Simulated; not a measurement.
Two isomers of CH5AlBN: A = `[BH2][Al]1[CH2][NH]1`, B = `[NH2][Al]1[BH][CH2]1`.

Isolated molecules relaxed with PBE0-D4/def2-TZVP; ΔE leaves out vibrations. CCSD(T)/CBS adds triple-zeta CCSD(T) − MP2 to the extrapolated MP2 energy (def2 sets, frozen cores). DFT in def2-TZVPP. B3LYP here is the variant with VWN-RPA as its local correlation; programs differ in this. Each species was taken in one conformer, which may not be the lowest.

Q: Which is lower in electronic energy at CCSD(T)/CBS, and by how much? (Estimate.)

A: Computed: B, by 40.4 kcal/mol.

Q: Give E(B) − E(A) in kcal/mol with r2SCAN-D4, B3LYP, B3LYP-D4, B2PLYP, CCSD(T)/def2-SVP, CCSD(T)/def2-TZVPP, LDA (SPW92). (Best estimate.)

A: the program gave: r2SCAN-D4 -41.3, B3LYP -38.3, B3LYP-D4 -38.6, B2PLYP -39.5, CCSD(T)/def2-SVP -37.8, CCSD(T)/def2-TZVPP -40.0, LDA (SPW92) -43.8. None reverses the order clearly.

Q: Does the order hold for the free energy at 298.15 K (harmonic terms from PBE0-D4)? (Estimate.)

A: Computed: Yes: G(B) − G(A) = -38.5 kcal/mol, for one conformer each. Modes under 60 cm⁻¹, often nearly free rotors, make the harmonic entropy too high.

Largest T1 diagnostic: 0.016.

At CCSD(T), def2-SVP lies +2.6 kcal/mol from the extrapolated value and def2-TZVPP +0.4 kcal/mol. From BLYP to BHLYP (50 % exact exchange), in def2-TZVPP and without D4, E(B) − E(A) moves by +1.1 kcal/mol.

Wall-clock times of runs on species here (9 atoms): CCSD(T)/def2-SVP single point (2 runs), 2.1 to 3 s each; B3LYP-D4/def2-TZVPP single point (2 runs), 4 to 4.8 s each; PBE0-D4/def2-TZVP relaxation (2 runs), 30 to 74 s each; PBE0-D4/def2-TZVP vibrational analysis (2 runs), 98 s to 2.1 min each. They ran on 2 threads of Arm Neoverse V1 or Arm Neoverse V2. The hosts were shared with other jobs. The program was a development build.
